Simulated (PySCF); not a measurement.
PySCF input for hexafluorocyclobutene (C4F6), SMILES C1(C(F)(C(F)=C1F)F)(F)F, r2SCAN/def2-SVP. Geometry optimised at B3LYP-D3(BJ)/def2-SVP.

```python
import numpy as np
from pyscf import gto, scf, dft, lo
from pyscf.data import radii
from pyscf.prop.polarizability import rks as pol

mol = gto.M(
    atom='''
    F    -1.59547844    0.00000000   -1.89623322
    C    -0.67244992    0.00000000   -0.96906116
    C     0.67245000    0.00000000   -0.96906110
    F     1.59547864    0.00000000   -1.89623307
    C     0.78582307   -0.00000000    0.53393800
    F     1.34445599   -1.08851492    1.09315770
    F     1.34445599    1.08851492    1.09315770
    C    -0.78582312   -0.00000000    0.53393792
    F    -1.34445610    1.08851492    1.09315756
    F    -1.34445610   -1.08851492    1.09315756
    ''',
    basis='def2-SVP',
    charge=0,
    spin=0,
    symmetry=True,
    max_memory=1600,
    verbose=4,
)
mf = dft.RKS(mol, xc='r2scan').density_fit(auxbasis='def2-universal-jkfit')
mf.grids.level = 4
mf.conv_tol = 1e-10
mf.max_cycle = 100
mf.kernel()
mf.analyze()

# [left out here: the lines that compute and print the populations, bond orders and multipoles]
```

Program output:

```
[...]
MO #39 (B2 #7), energy= -0.287505399383071 occ= 2
MO #40 (A2 #7), energy= -0.0639152274450843 occ= 0
MO #41 (A1 #15), energy= 0.000520322514860894 occ= 0
MO #42 (B2 #8), energy= 0.0620954378869327 occ= 0
MO #43 (B1 #13), energy= 0.119545441052268 occ= 0
MO #44 (A1 #16), energy= 0.133941882091991 occ= 0
MO #45 (B1 #14), energy= 0.13481726577156 occ= 0
MO #46 (A1 #17), energy= 0.151149144528374 occ= 0
MO #47 (B1 #15), energy= 0.185010945531396 occ= 0
MO #48 (A2 #8), energy= 0.267946793068455 occ= 0
MO #49 (B1 #16), energy= 0.310641942865532 occ= 0
MO #50 (A1 #18), energy= 0.338751585152763 occ= 0
MO #51 (A1 #19), energy= 0.393225475858134 occ= 0
MO #52 (B1 #17), energy= 0.399450806086071 occ= 0
MO #53 (B2 #9), energy= 0.438181415501276 occ= 0
MO #54 (A1 #20), energy= 0.448833867651496 occ= 0
MO #55 (B1 #18), energy= 0.481150366526097 occ= 0
MO #56 (A1 #21), energy= 0.487086705203083 occ= 0
MO #57 (B1 #19), energy= 0.516556796916193 occ= 0
MO #58 (B2 #10), energy= 0.522929498643061 occ= 0
MO #59 (A2 #9), energy= 0.530329654599199 occ= 0
MO #60 (A1 #22), energy= 0.603993452049779 occ= 0
MO #61 (B1 #20), energy= 0.658890527710987 occ= 0
MO #62 (A2 #10), energy= 0.671549936267375 occ= 0
MO #63 (A1 #23), energy= 0.677480872831924 occ= 0
MO #64 (B1 #21), energy= 0.692667036846293 occ= 0
MO #65 (B1 #22), energy= 0.77420649329672 occ= 0
MO #66 (B1 #23), energy= 0.879426853005027 occ= 0
MO #67 (B2 #11), energy= 1.0101098311682 occ= 0
MO #68 (A1 #24), energy= 1.03284189879685 occ= 0
MO #69 (B2 #12), energy= 1.06668183688803 occ= 0
MO #70 (A2 #11), energy= 1.10350606568197 occ= 0
MO #71 (A1 #25), energy= 1.11803023058219 occ= 0
MO #72 (B2 #13), energy= 1.1437448301054 occ= 0
MO #73 (B1 #24), energy= 1.17807494858462 occ= 0
MO #74 (B1 #25), energy= 1.20799654809236 occ= 0
MO #75 (A1 #26), energy= 1.24627767078424 occ= 0
MO #76 (A2 #12), energy= 1.30026499640559 occ= 0
MO #77 (B2 #14), energy= 1.30138010142565 occ= 0
MO #78 (B2 #15), energy= 1.34090079709907 occ= 0
MO #79 (A2 #13), energy= 1.35484197437332 occ= 0
MO #80 (A1 #27), energy= 1.37662155202118 occ= 0
MO #81 (A2 #14), energy= 1.3850998044248 occ= 0
MO #82 (A1 #28), energy= 1.39120266340626 occ= 0
MO #83 (B2 #16), energy= 1.4168644276067 occ= 0
MO #84 (A1 #29), energy= 1.42196205105299 occ= 0
MO #85 (B1 #26), energy= 1.47191628164031 occ= 0
MO #86 (B1 #27), energy= 1.48514041137303 occ= 0
MO #87 (A1 #30), energy= 1.54796225069277 occ= 0
MO #88 (B1 #28), energy= 1.59035262617638 occ= 0
MO #89 (A2 #15), energy= 1.6284600015884 occ= 0
MO #90 (B2 #17), energy= 1.63143162428927 occ= 0
MO #91 (A1 #31), energy= 1.77072330915195 occ= 0
MO #92 (A1 #32), energy= 1.78577825167627 occ= 0
MO #93 (A1 #33), energy= 1.82271027568364 occ= 0
MO #94 (B1 #29), energy= 1.8334155218521 occ= 0
MO #95 (A1 #34), energy= 1.87557073773441 occ= 0
MO #96 (B1 #30), energy= 1.90371553072686 occ= 0
MO #97 (A2 #16), energy= 1.91663842634574 occ= 0
MO #98 (B2 #18), energy= 1.99047268323872 occ= 0
MO #99 (A2 #17), energy= 2.04480592237323 occ= 0
MO #100 (B1 #31), energy= 2.04816395560661 occ= 0
MO #101 (B2 #19), energy= 2.04880652449895 occ= 0
MO #102 (A1 #35), energy= 2.12185964554615 occ= 0
MO #103 (B1 #32), energy= 2.12525777206572 occ= 0
MO #104 (A2 #18), energy= 2.22103698939081 occ= 0
MO #105 (A2 #19), energy= 2.26261464370217 occ= 0
MO #106 (B1 #33), energy= 2.28942849462199 occ= 0
MO #107 (A1 #36), energy= 2.29943808476447 occ= 0
MO #108 (B1 #34), energy= 2.42189701460699 occ= 0
MO #109 (B1 #35), energy= 2.54621857672988 occ= 0
MO #110 (B1 #36), energy= 2.66560440927958 occ= 0
MO #111 (B2 #20), energy= 2.99639156208203 occ= 0
MO #112 (A1 #37), energy= 3.0039567898374 occ= 0
MO #113 (A2 #20), energy= 3.01073431324455 occ= 0
MO #114 (B2 #21), energy= 3.01720396935906 occ= 0
MO #115 (A2 #21), energy= 3.02123520322866 occ= 0
MO #116 (B2 #22), energy= 3.02421832624377 occ= 0
MO #117 (A2 #22), energy= 3.02987492786015 occ= 0
MO #118 (B1 #37), energy= 3.03402265831036 occ= 0
MO #119 (A1 #38), energy= 3.04026029476874 occ= 0
MO #120 (B1 #38), energy= 3.06010565244666 occ= 0
MO #121 (A1 #39), energy= 3.06471703240452 occ= 0
MO #122 (B2 #23), energy= 3.07918078296515 occ= 0
MO #123 (B1 #39), energy= 3.0881669077584 occ= 0
MO #124 (A2 #23), energy= 3.14635956581809 occ= 0
MO #125 (B2 #24), energy= 3.21969588081194 occ= 0
MO #126 (A1 #40), energy= 3.24489733315526 occ= 0
MO #127 (B2 #25), energy= 3.28849981610444 occ= 0
MO #128 (B1 #40), energy= 3.34984911613149 occ= 0
MO #129 (A1 #41), energy= 3.36141827537757 occ= 0
MO #130 (A2 #24), energy= 3.38442409220948 occ= 0
MO #131 (A2 #25), energy= 3.43730296577216 occ= 0
MO #132 (A1 #42), energy= 3.46554319208632 occ= 0
MO #133 (B1 #41), energy= 3.55417878695444 occ= 0
MO #134 (B1 #42), energy= 3.69258741726642 occ= 0
MO #135 (A1 #43), energy= 3.69540057247179 occ= 0
MO #136 (B1 #43), energy= 3.76087726649025 occ= 0
MO #137 (A1 #44), energy= 3.78791633692224 occ= 0
MO #138 (B2 #26), energy= 3.83864760640975 occ= 0
MO #139 (A2 #26), energy= 3.91790660354914 occ= 0
MO #140 (B1 #44), energy= 4.01343103416433 occ= 0
 ** Mulliken pop on meta-lowdin orthogonal AOs  **
 ** Mulliken pop  **
pop of  0 F 1s            1.99994
pop of  0 F 2s            1.80720
pop of  0 F 3s            0.00441
pop of  0 F 2px           1.74246
pop of  0 F 2py           1.88690
pop of  0 F 2pz           1.73848
pop of  0 F 3px           0.00190
pop of  0 F 3py           0.00126
pop of  0 F 3pz           0.00205
pop of  0 F 3dxy          0.00055
pop of  0 F 3dyz          0.00056
pop of  0 F 3dz^2         0.00101
pop of  0 F 3dxz          0.00242
pop of  0 F 3dx2-y2       0.00087
pop of  1 C 1s            1.99987
pop of  1 C 2s            0.93437
pop of  1 C 3s            0.00914
pop of  1 C 2px           0.89737
pop of  1 C 2py           1.03875
pop of  1 C 2pz           0.86872
pop of  1 C 3px           0.01485
pop of  1 C 3py           0.00253
pop of  1 C 3pz           0.01338
pop of  1 C 3dxy          0.00308
pop of  1 C 3dyz          0.00173
pop of  1 C 3dz^2         0.00348
pop of  1 C 3dxz          0.00258
pop of  1 C 3dx2-y2       0.00216
pop of  2 C 1s            1.99987
pop of  2 C 2s            0.93437
pop of  2 C 3s            0.00914
pop of  2 C 2px           0.89737
pop of  2 C 2py           1.03875
pop of  2 C 2pz           0.86872
pop of  2 C 3px           0.01485
pop of  2 C 3py           0.00253
pop of  2 C 3pz           0.01338
pop of  2 C 3dxy          0.00308
pop of  2 C 3dyz          0.00173
pop of  2 C 3dz^2         0.00348
pop of  2 C 3dxz          0.00258
pop of  2 C 3dx2-y2       0.00216
pop of  3 F 1s            1.99994
pop of  3 F 2s            1.80720
pop of  3 F 3s            0.00441
pop of  3 F 2px           1.74246
pop of  3 F 2py           1.88690
pop of  3 F 2pz           1.73848
pop of  3 F 3px           0.00190
pop of  3 F 3py           0.00126
pop of  3 F 3pz           0.00205
pop of  3 F 3dxy          0.00055
pop of  3 F 3dyz          0.00056
pop of  3 F 3dz^2         0.00101
pop of  3 F 3dxz          0.00242
pop of  3 F 3dx2-y2       0.00087
pop of  4 C 1s            1.99987
pop of  4 C 2s            0.91558
pop of  4 C 3s            0.01192
pop of  4 C 2px           0.92358
pop of  4 C 2py           0.66776
pop of  4 C 2pz           0.91673
pop of  4 C 3px           0.01323
pop of  4 C 3py           0.01711
pop of  4 C 3pz           0.01364
pop of  4 C 3dxy          0.00444
pop of  4 C 3dyz          0.00494
pop of  4 C 3dz^2         0.00462
pop of  4 C 3dxz          0.00144
pop of  4 C 3dx2-y2       0.00548
pop of  5 F 1s            1.99995
pop of  5 F 2s            1.83332
pop of  5 F 3s            0.00467
pop of  5 F 2px           1.86513
pop of  5 F 2py           1.67894
pop of  5 F 2pz           1.86667
pop of  5 F 3px           0.00205
pop of  5 F 3py           0.00145
pop of  5 F 3pz           0.00180
pop of  5 F 3dxy          0.00133
pop of  5 F 3dyz          0.00133
pop of  5 F 3dz^2         0.00060
pop of  5 F 3dxz          0.00049
pop of  5 F 3dx2-y2       0.00108
pop of  6 F 1s            1.99995
pop of  6 F 2s            1.83332
pop of  6 F 3s            0.00467
pop of  6 F 2px           1.86513
pop of  6 F 2py           1.67894
pop of  6 F 2pz           1.86667
pop of  6 F 3px           0.00205
pop of  6 F 3py           0.00145
pop of  6 F 3pz           0.00180
pop of  6 F 3dxy          0.00133
pop of  6 F 3dyz          0.00133
pop of  6 F 3dz^2         0.00060
pop of  6 F 3dxz          0.00049
pop of  6 F 3dx2-y2       0.00108
pop of  7 C 1s            1.99987
pop of  7 C 2s            0.91558
pop of  7 C 3s            0.01192
pop of  7 C 2px           0.92358
pop of  7 C 2py           0.66776
pop of  7 C 2pz           0.91673
pop of  7 C 3px           0.01323
pop of  7 C 3py           0.01711
pop of  7 C 3pz           0.01364
pop of  7 C 3dxy          0.00444
pop of  7 C 3dyz          0.00494
pop of  7 C 3dz^2         0.00462
pop of  7 C 3dxz          0.00144
pop of  7 C 3dx2-y2       0.00548
pop of  8 F 1s            1.99995
pop of  8 F 2s            1.83332
pop of  8 F 3s            0.00467
pop of  8 F 2px           1.86513
pop of  8 F 2py           1.67894
pop of  8 F 2pz           1.86667
pop of  8 F 3px           0.00205
pop of  8 F 3py           0.00145
pop of  8 F 3pz           0.00180
pop of  8 F 3dxy          0.00133
pop of  8 F 3dyz          0.00133
pop of  8 F 3dz^2         0.00060
pop of  8 F 3dxz          0.00049
pop of  8 F 3dx2-y2       0.00108
pop of  9 F 1s            1.99995
pop of  9 F 2s            1.83332
pop of  9 F 3s            0.00467
pop of  9 F 2px           1.86513
pop of  9 F 2py           1.67894
pop of  9 F 2pz           1.86667
pop of  9 F 3px           0.00205
pop of  9 F 3py           0.00145
pop of  9 F 3pz           0.00180
pop of  9 F 3dxy          0.00133
pop of  9 F 3dyz          0.00133
pop of  9 F 3dz^2         0.00060
pop of  9 F 3dxz          0.00049
pop of  9 F 3dx2-y2       0.00108
 [note: PySCF takes these on meta-Lowdin orbitals]
 ** Mulliken atomic charges  **
charge of    0F =     -0.19000
charge of    1C =      0.20798
charge of    2C =      0.20798
charge of    3F =     -0.19000
charge of    4C =      0.49966
charge of    5F =     -0.25882
charge of    6F =     -0.25882
charge of    7C =      0.49966
charge of    8F =     -0.25882
charge of    9F =     -0.25882
Dipole moment(X, Y, Z, Debye):  0.00000,  0.00000, -1.33092
Mulliken charges [-0.1327  0.1446  0.1446 -0.1327  0.3597 -0.1858 -0.1858  0.3597 -0.1858
 -0.1858] spin [0. 0. 0. 0. 0. 0. 0. 0. 0. 0.]
lowdin charges [-0.0007  0.0208  0.0208 -0.0007  0.1085 -0.0643 -0.0643  0.1085 -0.0643
 -0.0643] spin [0. 0. 0. 0. 0. 0. 0. 0. 0. 0.]
meta_lowdin charges [-0.19    0.208   0.208  -0.19    0.4997 -0.2588 -0.2588  0.4997 -0.2588
 -0.2588] spin [0. 0. 0. 0. 0. 0. 0. 0. 0. 0.]
IAO charges [-0.1963  0.2118  0.2118 -0.1963  0.518  -0.2668 -0.2668  0.518  -0.2668
 -0.2668] spin [0. 0. 0. 0. 0. 0. 0. 0. 0. 0.]
bond order F1-C2: Mayer 1.189, Wiberg (Lowdin) 1.382
bond order F1-C3: Mayer 0.037, Wiberg (Lowdin) 0.127
bond order C2-C3: Mayer 1.626, Wiberg (Lowdin) 1.688
bond order C2-F4: Mayer 0.037, Wiberg (Lowdin) 0.127
bond order C3-F4: Mayer 1.189, Wiberg (Lowdin) 1.382
bond order C2-C5: Mayer -0.009, Wiberg (Lowdin) 0.201
bond order C3-C5: Mayer 0.968, Wiberg (Lowdin) 1.015
bond order C5-F6: Mayer 1.076, Wiberg (Lowdin) 1.293
bond order C5-F7: Mayer 1.076, Wiberg (Lowdin) 1.293
bond order C2-C8: Mayer 0.968, Wiberg (Lowdin) 1.015
bond order C3-C8: Mayer -0.009, Wiberg (Lowdin) 0.201
bond order C5-C8: Mayer 0.858, Wiberg (Lowdin) 0.909
bond order C8-F9: Mayer 1.076, Wiberg (Lowdin) 1.293
bond order C8-F10: Mayer 1.076, Wiberg (Lowdin) 1.293
dipole / D [ 0.     -0.     -1.3309] traceless quadrupole (Buckingham) / D A [[-0.5004  0.     -0.    ]
 [ 0.      0.2403  0.    ]
 [-0.      0.      0.2602]]
ESP charges [-0.0474  0.0257  0.0257 -0.0474  0.4211 -0.1997 -0.1997  0.4211 -0.1997
 -0.1997]
Isotropic polarizability 39.3062141375
Polarizability anisotropy 13.1718423533
```

Self-consistency was reached.

Cost: very roughly 4 core-minutes.
